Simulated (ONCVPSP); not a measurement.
## Building the ONCV potential for iodine (PBE, scalar-relativistic).

```
Element                 : iodine
Generator               : ONCVPSP 4.0.1
Type                    : optimised norm-conserving Vanderbilt (ONCV)
Functional              : PBE
Relativity              : scalar-relativistic
Frozen core             : [Kr]
Valence charge          : 17
Reference configuration : 4d10 5s2 5p5
Partial waves           : 5s: rc 1.40 bohr, ncon 4, nbas 8, qcut 3.9 1/bohr, 2 projectors, debl 3.4 Ha; 5p: rc 1.75 bohr, ncon 4, nbas 8, qcut 4.5 1/bohr, 1 projector; 4d: rc 0.90 bohr, ncon 5, nbas 9, qcut 9.8 1/bohr, 2 projectors, debl 2.2 Ha
Local potential         : polynomial inside 0.65 bohr (lpopt 5, dvloc0 0 Ha)
Core correction         : Teter function, fcfact 5.5, rcfact 1.5
```

All-electron outer shells of the reference configuration (PBE, scalar-relativistic, ld1.x):

| shell | level (eV) | outermost node (bohr) | outermost maximum (bohr) |
| --- | --- | --- | --- |
| 4s | -180.60 | 0.37 | 0.68 |
| 4p | -127.57 | 0.37 | 0.72 |
| 4d | -50.28 | 0.35 | 0.78 |
| 5s | -17.41 | 0.88 | 1.70 |
| 5p | -7.09 | 0.96 | 2.02 |

Task: Is a potential produced?

Result: No. ONCVPSP 4.0.1 stopped with "optimize: ERROR ps0norm > uunorm, code will stop": the continuity conditions at rc already need more norm inside rc than the all-electron wave has, so norm conservation cannot be met. It happened in the s channel.

Timing: the ONCVPSP run behind this lasted 0.33 s of wall time on one thread (processor not recorded).
